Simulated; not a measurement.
Problem. Coulomb parameter of the 4d shell of the niobium ion Nb3+ in the model configuration [Kr] 4d1 5p1, as a second difference U = [E(n + 0.25) + E(n - 0.25) - 2 E(n)] / (0.25)^2 with all orbitals relaxed. "Bare": the charge of the atom changes with n. "Screened": the 5p shell takes up the change at fixed total charge, which measures U(4d,4d) + U(5p,5p) - 2 U(4d,5p). All-electron calculation, scalar-relativistic Kohn-Sham, BLYP, spin-unpolarised, spherical densities, point nucleus. Program: a radial shooting solver on a logarithmic mesh with Libxc functionals. Estimate both.

Solution. U(bare) = 12.506 eV, U(screened by 5p) = 2.269 eV, against the Slater integral F0(4d,4d) = 14.861 eV with frozen orbitals.

Run times: 5 timed runs behind this took 0.11 to 0.12 s of wall time each (median 0.12 s), on one thread (processor not recorded).
